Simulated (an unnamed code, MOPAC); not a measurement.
System: LiCl, net charge 0, singlet state. SMILES: [Cl-].[Li+]
Coordinates optimised at B3LYP-D3(BJ)/def2-TZVP (unnamed code):
```xyz
2

Li     0.0000     0.0000    -1.7144
Cl     0.0000     0.0000     0.3025
```

Unscaled harmonic wavenumbers (cm⁻¹) in rising order, each level at its own minimum reached from this structure; the order of modes can differ between levels, and a negative number is imaginary. B3LYP-D3(BJ)/def2-TZVP (unnamed code): 650.

PM6 (MOPAC): 638. Zero-point energy 0.9 against 0.9 kcal/mol; where all levels lie over 400 cm⁻¹, the wavenumbers are on average 0.980 times those of B3LYP-D3(BJ)/def2-TZVP.

PM7 (MOPAC): 566. Zero-point energy 0.8 against 0.9 kcal/mol; where all levels lie over 400 cm⁻¹, the wavenumbers are on average 0.870 times those of B3LYP-D3(BJ)/def2-TZVP.
